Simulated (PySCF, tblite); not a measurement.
Isomers of C4H12PSi2 (doublet state). All values are computed: GFN2-xTB (tblite) harmonic vibrations without scaling, gas phase. The method is semi-empirical: single wavenumbers can be off by several per cent or more. Modes of hydrogen on phosphorus and silicon can be 10 to 20 % off. One conformer each. Open shells enter through the occupations alone, without spin polarisation, and single modes of such species can be off by tens of per cent.

Electronic energies: B3LYP/pcH-1 single points on the GFN2-xTB geometries (PySCF, gas phase).

```json
{"SMILES": "C=C[C@H](C)[SiH2][SiH]P", "electronic energy, lowest = 0 (kcal/mol)": "35.3"}
{"SMILES": "C[Si@@H]1CCC[Si@H]1[PH]", "electronic energy, lowest = 0 (kcal/mol)": "0.0"}
{"SMILES": "C[Si@@H]1CCC[Si]1P", "electronic energy, lowest = 0 (kcal/mol)": "6.8"}
{"SMILES": "C[Si@@H]1[CH]CC[Si@H]1P", "electronic energy, lowest = 0 (kcal/mol)": "18.5"}
```

Problem. How do GFN2-xTB zero-point energies change the relative energies?

Solution. 
| SMILES | ZPE (kcal/mol) | of it from modes above 1550 cm⁻¹ | electronic (kcal/mol) | with ZPE, lowest = 0 (kcal/mol) | lowest mode (cm⁻¹) | rings |
| --- | --- | --- | --- | --- | --- | --- |
| C[Si@@H]1CCC[Si@H]1[PH] | 90.9 | 47.9 | 0.0 | 0.0 | 56 | 1 |
| C[Si@@H]1CCC[Si]1P | 91.9 | 48.2 | 6.8 | 7.8 | 40 | 1 |
| C[Si@@H]1[CH]CC[Si@H]1P | 88.0 | 46.9 | 18.5 | 15.6 | 44 | 1 |
| C=C[C@H](C)[SiH2][SiH]P | 86.9 | 48.7 | 35.3 | 31.3 | 25 | 0 |

The zero-point energies span 5.0 kcal/mol, from `C=C[C@H](C)[SiH2][SiH]P` to `C[Si@@H]1CCC[Si]1P`. The order is unchanged.

Problem. And how do the electronic energies of GFN2-xTB itself compare?

Solution. `C[Si@@H]1CCC[Si@H]1[PH]` 0.0; `C[Si@@H]1CCC[Si]1P` 1.0; `C[Si@@H]1[CH]CC[Si@H]1P` 24.0; `C=C[C@H](C)[SiH2][SiH]P` 17.8 kcal/mol, lowest = 0. Against the energies above, taken from the same isomer `C[Si@@H]1CCC[Si@H]1[PH]`, the largest difference is 17.5 kcal/mol.

Problem. What do entropy and thermal enthalpy add at 298.15 K and 1 bar (rigid rotor, harmonic oscillator, one conformer each)?

Solution. 
```json
{"SMILES": "C[Si@@H]1CCC[Si@H]1[PH]", "point group": "C1", "symmetry number": "1", "S (cal/(mol K))": "104.8", "H − H(0) (kcal/mol)": "7.60", "ZPE + H − H(0) − TS (kcal/mol)": "67.3"}
{"SMILES": "C[Si@@H]1CCC[Si]1P", "point group": "C1", "symmetry number": "1", "S (cal/(mol K))": "106.7", "H − H(0) (kcal/mol)": "7.64", "ZPE + H − H(0) − TS (kcal/mol)": "67.8"}
{"SMILES": "C[Si@@H]1[CH]CC[Si@H]1P", "point group": "C1", "symmetry number": "1", "S (cal/(mol K))": "107.9", "H − H(0) (kcal/mol)": "7.93", "ZPE + H − H(0) − TS (kcal/mol)": "63.7"}
{"SMILES": "C=C[C@H](C)[SiH2][SiH]P", "point group": "C1", "symmetry number": "1", "S (cal/(mol K))": "114.7", "H − H(0) (kcal/mol)": "8.40", "ZPE + H − H(0) − TS (kcal/mol)": "61.1"}
```

S holds R ln(2S + 1) for the spin.

Wall time of the runs with 19 atoms in the input: PySCF (4 runs), 2.3 to 4.6 min each. They ran on one thread of various AMD EPYC and Arm Neoverse processors. The hosts were shared with other jobs.
